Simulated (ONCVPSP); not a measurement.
Pseudopotential generation for terbium: ONCV, PBEsol, scalar-relativistic.

ONCVPSP 4.0.1 was run on this input:

```
# ATOM AND REFERENCE CONFIGURATION
# atsym  z   nc   nv     iexc    psfile
  Tb 65.00    9    4  -116133      upf
#
#   n    l    f
    1    0    2.00
    2    0    2.00
    2    1    6.00
    3    0    2.00
    3    1    6.00
    3    2   10.00
    4    0    2.00
    4    1    6.00
    4    2   10.00
    4    3    9.00
    5    0    2.00
    5    1    6.00
    6    0    1.50
#
# PSEUDOPOTENTIAL AND OPTIMIZATION
# lmax
    3
#
#   l,   rc,      ep,       ncon, nbas, qcut
    0    1.90    0.00    4    8    6.40
    1    1.55    0.00    4    8    6.00
    2    2.05    0.42    4    7    4.00
    3    0.70    0.00    3    6   17.10
#
# LOCAL POTENTIAL
# lloc, lpopt,  rc(5),   dvloc0
    4    5    0.45    0.00
#
# VANDERBILT-KLEINMAN-BYLANDER PROJECTORs
# l, nproj, debl
    0    2    0.80
    1    2    1.20
    2    2    1.80
    3    2    3.50
#
# MODEL CORE CHARGE
# icmod, fcfact, rcfact
    3    2.00    1.25
#
# LOG DERIVATIVE ANALYSIS
# epsh1, epsh2, depsh
   -3.00    5.00    0.02
#
# OUTPUT GRID
# rlmax, drl
    6.00    0.01
#
# TEST CONFIGURATIONS
# ncnf
    4
# nvcnf
#   n    l    f
    4
    4    3    9.00
    5    0    2.00
    5    1    6.00
    6    0    2.00
#
    4
    4    3    9.00
    5    0    2.00
    5    1    6.00
    6    0    1.00
#
    4
    4    3    9.00
    5    0    2.00
    5    1    6.00
    6    0    0.00
#
    4
    4    3    8.00
    5    0    2.00
    5    1    6.00
    6    0    2.00
#
```

Command:

```bash
oncvpsp.x < Tb.dat > Tb.out
```

The program printed (shortened: citation, most of the input echo, consistency checks and plot data are left out):

```
[... start of the log left out ...]

       2                       -8.103792     60.91  WARNING - GHOST(-)
   3   2       -0.147497       -0.131899     60.91

   4   3       -0.224557       -0.138362    437.79

 Testing for highly-localized positive-energy ghosts
       l    <radius>/rc     E Basis Diag.   E Cutoff

       1        0.946408        7.319480    125.17  WARNING - GHOST(+)

Test configuration 0

   n   l     f        eae           eps        diff
   1   0  2.0000-1905.22957672
   2   0  2.0000 -315.92960125
   2   1  6.0000 -280.76534468
   3   0  2.0000  -70.14905720
   3   1  6.0000  -59.30682085
   3   2 10.0000  -45.17807521
   4   0  2.0000  -13.97256939
   4   1  6.0000  -10.40305182
   4   2 10.0000   -5.50607459
   4   3  9.0000   -0.22437847   -0.22455709   -1.79D-04
   5   0  2.0000   -1.85904897   -1.85904797    9.98D-07
   5   1  6.0000   -1.02586283   -1.02587132   -8.49D-06
   6   0  1.5000   -0.22634529   -0.22634285    2.44D-06

    Total energies and differences
      AE_ref= -1.17049227D+04  AE_tst= -1.17049227D+04  dif=  0.00D+00
      PS_ref= -1.27942356D+02  PS_tst= -1.27942356D+02  dif= -2.13D-13
      PSP excitation error=  2.13D-13

Test configuration 1

sratom123: lschfb convergence ERROR n,l,iter=   4   3   4
```

The run stopped because the all-electron bound-state solver failed for one shell.

The run took about 2.5 s on one core of a shared server CPU.
